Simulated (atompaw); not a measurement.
# manganese: PAW (atompaw) pseudisation with LDA (PW92), scalar-relativistic reference atom.

| Quantity | Value |
| --- | --- |
| Element | Mn (Z = 25) |
| Generator | atompaw 4.2.0.5 |
| Type | PAW |
| Functional | LDA (PW92) |
| Relativity | scalar-relativistic |
| Frozen core | [Ne] 3s2 |
| Valence charge | 13 |
| Reference configuration | 3p6 3d5 4s1 4p0 (charge +1) |
| Partial waves | 4s (bound): rc 2.90 bohr; 4s channel at 4.05 Ry: rc 2.90 bohr; 3p (bound): rc 1.20 bohr; 4p (bound, empty): rc 2.90 bohr; 3d (bound): rc 1.20 bohr; 3d channel at 2.8 Ry: rc 1.20 bohr |
| Local potential | ultrasoft scheme with l = 3 at 1 Ry, radius 2.60 bohr |
| Core correction | smooth core density matched at 2.35 bohr |
| Augmentation charge | sinc compensation charge, radius 2.30 bohr; PAW radius 2.90 bohr; waves and projectors: custom rrkj gramschmidtortho |

Question: Estimate the cutoffs (Ry, on a coarse ladder) from which the occupation-weighted sum of valence levels, in a spherical-Bessel basis at the reference potential, stays within 10 and 1 mRy of its value at 400 Ry.

Answer: 80 Ry and 140 Ry.

Question: What does a ghost test show?

Answer: No extra level below or beside the all-electron valence levels (s, p, d, f tested).

Question: Is the overlap operator S = 1 + Σ q|β⟩⟨β| positive definite (Bessel basis up to 400 Ry)?

Answer: Yes: its lowest eigenvalue is 0.07 (s channel).

Question: Which valence shell sets the plane-wave cutoff?

Answer: 3d: its level needs 80 Ry to come within 1 mRy, against 60 Ry for 3p.

The atompaw run behind this took 5.1 s of wall time on one thread of Intel Xeon Platinum 8259CL. Launch command: `atompaw < Mn.input > Mn.log`. The machine was shared with other jobs.
